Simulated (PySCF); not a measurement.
Magnetic shielding above rings: a mixed set.

NICS is the negative of the GIAO shielding at a point without a nucleus: at the ring centre (0) and 1 Å above and below it (1); zz is the component along the ring normal. Level: GIAO PBE0/pcSseg-1 (PySCF, non-relativistic, gas phase) on the GFN2-xTB geometries, one conformer each. Atom numbers follow the mapped SMILES.

Question: Order these rings by mean NICS(1)zz, lowest (most negative) first (ppm).
A. ring C2–C3–C4–C5–C6–C11 in `[Cl:1][c:2]1[cH:3][cH:4][cH:5][c:6]2[cH:7][cH:8][cH:9][cH:10][c:11]12`
B. ring P4–C5–C6–C7–C8 in `[N:1]#[C:2][CH2:3][P:4]1[CH:5]=[CH:6][CH2:7][CH2:8]1`
C. ring C4–C6–C7–C8–C9–S10 in `[CH2:1]=[CH:2][CH2:3][C@@:4]1([F:5])[CH2:6][CH2:7][CH2:8][CH2:9][S:10]1`
D. ring C2–C3–C4–P6–C7–N8 in `[CH3:1][c:2]1[cH:3][c:4]([CH3:5])[p:6][cH:7][n:8]1`
E. ring C4–C5–C6–O7–Si8 in `[O:1]=[C:2]([OH:3])[C@@H:4]1[CH2:5][CH2:6][O:7][Si@H:8]1[F:9]`
F. ring C3–C4–C5–C6 in `[N:1]#[C:2][C@@H:3]1[CH2:4][CH2:5][C@@:6]1([F:7])[CH2:8][F:9]`
G. ring C3–C4–C6–C7–P8 in `[CH2:1]=[CH:2][C:3]1=[C:4]([F:5])[CH2:6][CH2:7][P:8]1[CH3:9]`

Answer: A (-27.7), D (-25.2), B (-6.5), E (-3.8), G (-0.9), F (0.8), C (4.2).

```tsv
SMILES	ring	NICS(0)	NICS(1)	NICS(1)zz	HOMA	rms pucker (Å)	ring atoms with four or more neighbours
Clc1cccc2ccccc12	6-membered carbocycle; formal bonds all aromatic	-9.2	-11.5	-27.7	0.85	0.00	0
Cc1cc(C)pcn1	6-membered ring with N and P; formal bonds all aromatic	-6.6	-10.5	-25.2	0.89	0.00	0
N#CCP1C=CCC1	5-membered ring with P; formal bonds 1 double, 4 single	-3.5	-3.6	-6.5	–	0.04	2
O=C(O)[C@@H]1CCO[Si@H]1F	5-membered ring with O and Si; formal bonds all single	-5.9	-3.1	-3.8	–	0.15	4
C=CC1=C(F)CCP1C	5-membered ring with P; formal bonds 1 double, 4 single	-4.3	-2.8	-0.9	–	0.09	2
N#C[C@@H]1CC[C@@]1(F)CF	4-membered carbocycle; formal bonds all single	-1.8	-1.3	0.8	–	0.06	4
C=CC[C@@]1(F)CCCCS1	6-membered ring with S; formal bonds all single	-2.2	-1.8	4.2	–	0.28	5
```

NICS(0) gives another order. The isotropic NICS(1) gives another order. HOMA uses Krygowski's 1993 parameters; it is left out where a ring has a four-coordinate atom, a triple bond, no multiple bond or a kind of bond without parameters. NICS(1) and NICS(1)zz are means over the two faces.

Timing: 7 timed runs behind this (PBE0/pcSseg-1 NMR shielding; inputs of 16 to 23 atoms) took 32 to 89 s of wall time each (median 51 s), on one thread of Arm Neoverse N1 or Arm Neoverse V1 (where recorded). Some hosts were shared with other jobs, which can slow a run.
